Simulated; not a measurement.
Consider the formal exchange of groups at a B–B bond: `CBBC` + propane → `CBC(C)C` + `BC`.

Gas-phase electronic energies from the program, PBE0-D4/def2-TZVP geometries. CBS: MP2 limit from def2 TZ/QZ plus the TZ coupled-cluster correction, frozen cores. This one scheme is used for every species. DFT in def2-TZVPP. HSE06 is defined as in plane-wave codes. Each species was taken in one conformer, which may not be the lowest.

Question: Is it downhill or uphill in electronic energy at CCSD(T)/CBS, and by how much? (Best estimate.)

Answer: Computed: Downhill: ΔE = -1.7 kcal/mol.

Question: What do these levels give: BLYP-D4, r2SCANh-D4, HSE06-D4, PBE, r2SCAN, RPA@PBE/def2-TZVPP? (Estimate.)

Answer: Computed: BLYP-D4 0.3, r2SCANh-D4 -0.1, HSE06-D4 0.3, PBE 2.0, r2SCAN 0.5, RPA@PBE/def2-TZVPP -2.3 kcal/mol.

Largest T1 diagnostic among the species: 0.011.

From BLYP to BHLYP (50 % exact exchange), in def2-TZVPP and without D4, ΔE moves by −2.3 kcal/mol. In def2-TZVPP, CCSD(T) changes the Hartree–Fock value by −1.1 kcal/mol (the triples alone add −0.3 kcal/mol) and MP2 changes it by −2.5 kcal/mol.

Wall times of runs on species here: PBE0-D4/def2-TZVP vibrational analysis (4 runs), 38 s to 4.8 min each. They ran on 2 threads of Arm Neoverse V1 (where recorded), plus one NVIDIA H100 GPU for one of the runs. Some shared hosts and GPUs; development build.
